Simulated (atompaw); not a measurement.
neptunium (Np): one change to a PAW (atompaw) potential, before and after

- Element: Np
- Generator: atompaw 4.2.0.5
- Type: PAW
- Functional: PBE
- Relativity: scalar-relativistic
- Frozen core: [Xe] 4f14 5d10
- Valence charge: 15
- Reference configuration: 5f4 6s2 6p6 6d1 7s1.5 7p0 (charge +0.5)
- Partial waves: 6s (bound); 7s (bound); 6p (bound); 7p (bound, empty); 6d (bound); 6d channel at 0.85 Ry; 5f (bound); 5f channel at 1.65 Ry
- Local potential: ultrasoft scheme with l = 4 at 0 Ry, radius 2.25 bohr
- Core correction: smooth core density matched at 1.80 bohr
- Augmentation charge: besselshape compensation charge, radius 2.35 bohr; PAW radius 3.00 bohr; waves and projectors: bloechl

Change: local potential ultrasoft scheme with l = 4 at 0 Ry, radius 2.74 bohr.

Cutoffs: the cutoffs (Ry, on a coarse ladder) from which the occupation-weighted sum of valence levels, in a spherical-Bessel basis at the reference potential, stays within 10 and 1 mRy of its value at 400 Ry; they do not see the model core or the augmentation charge, which bear on the density cutoff.

Task: What does the change do?

Result: The potential gets softer (35 Ry and 45 Ry → 30 Ry and 35 Ry); the range in which the s phases agree widens (upper end 1.2 → 2.6); the range in which the p phases agree widens (upper end 3.3 → 4.8); neither file shows a bound ghost.

```csv
quantity,base,changed
"cutoff, loose",35 Ry,30 Ry
"cutoff, tight",45 Ry,35 Ry
loose cutoff by channel (10 mRy a level),"s 18 Ry, p 18 Ry, d 15 Ry, f 25 Ry","s 12 Ry, p 12 Ry, d 10 Ry, f 21 Ry"
bound ghosts,none,none
s: phases at 3.02 bohr within 0.05 rad from the reference energy up to (Ry; the scan ends near 5),1.2,2.6
p: phases at 3.02 bohr within 0.05 rad from the reference energy up to (Ry; the scan ends near 5),3.3,4.8
d: phases at 3.02 bohr within 0.05 rad from the reference energy up to (Ry; the scan ends near 5),2.9,3.1
f: phases at 3.02 bohr within 0.05 rad from the reference energy up to (Ry; the scan ends near 5),to the end of the scan,5.0
lowest overlap eigenvalue by channel,"s 0.29, p 0.52, d 0.65, f 1.00","s 0.40, p 0.57, d 0.76, f 1.00"
```

 The cutoffs see the waves, projectors and local potential, not the compensation charge or the core.

Cost: of two timed runs behind this, the shorter needed 15 s of wall time and the longer 17 s, on one thread (processor not recorded).
